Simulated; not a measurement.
Reactions of ClGeH₆NSi, SMILES `N[SiH](Cl)[GeH3]`.

Isolated molecules relaxed with PBE0-D4/def2-TZVP; ΔE leaves out vibrations. CCSD(T)/CBS adds triple-zeta CCSD(T) − MP2 to the extrapolated MP2 energy (def2 sets, frozen cores). This one scheme is used for every species. def2 core potentials past Kr. For Br, Ge, I, Se outer-core shells are correlated without core-valence functions, which leaves a few kJ/mol of doubt a bond. Scalar relativity is left out up to krypton. Each species was taken in one conformer, which may not be the lowest. Close contacts that the SMILES don't draw, and that count in the energies: Cl···B 2.18 Å in `B[SiH](N)Cl`.

Task: Order these by ΔE at CCSD(T)/CBS, lowest first. (Best estimate.)
A. `N[SiH](Cl)[GeH3]` + `F[C@H]1C[C@@H]1F` → `F[C@H]1C[C@@H]1[GeH3]` + `N[SiH](F)Cl`
B. `N[SiH](Cl)[GeH3]` + `F[SiH](F)[SeH]` → `F[SiH](Cl)[GeH3]` + `N[SiH](F)[SeH]`
C. `N[SiH](Cl)[GeH3]` + `BrI` → `[GeH3][I]` + `N[SiH](Cl)Br`
D. `N[SiH](Cl)[GeH3]` + `[CH3][AlH][OH]` → `C[SiH](Cl)[GeH3]` + `[NH2][AlH][OH]`
E. `N[SiH](Cl)[GeH3]` + `BN(C)C` → `C[N](C)[GeH3]` + `B[SiH](N)Cl`
F. `N[SiH](Cl)[GeH3]` + `CS[SiH2]O` → `C[SiH](N)Cl` + `O[SiH2][S][GeH3]`
G. `N[SiH](Cl)[GeH3]` + `C[O][Ge]([CH3])([OH])[Cl]` → `O[SiH](Cl)[GeH3]` + `C[O][Ge]([CH3])([NH2])[Cl]`
H. `N[SiH](Cl)[GeH3]` + HCl → `N[SiH](Cl)Cl` + GeH₄

Result: A (-2.31 eV), C (-2.11 eV), F (-1.03 eV), H (-0.92 eV), D (-0.40 eV), G (-0.09 eV), B (+0.06 eV), E (+2.14 eV).

Largest T1 diagnostic: 0.012, for `BN(C)C`.

Wall-clock times of runs on species here (2 to 14 atoms): PBE0-D4/def2-TZVP relaxation (25 runs), 0.65 to 86 s each on 2 to 4 threads, plus one NVIDIA H100 GPU for 4 of the runs; PBE0-D4/def2-TZVP vibrational analysis (19 runs), 1.5 s to 5 min each on 2 to 4 threads, plus one NVIDIA H100 GPU for 2 of the runs. They ran on various AMD EPYC, Arm Neoverse and Intel Xeon processors (where recorded). Some hosts and some GPUs were shared, and the program was a development build.
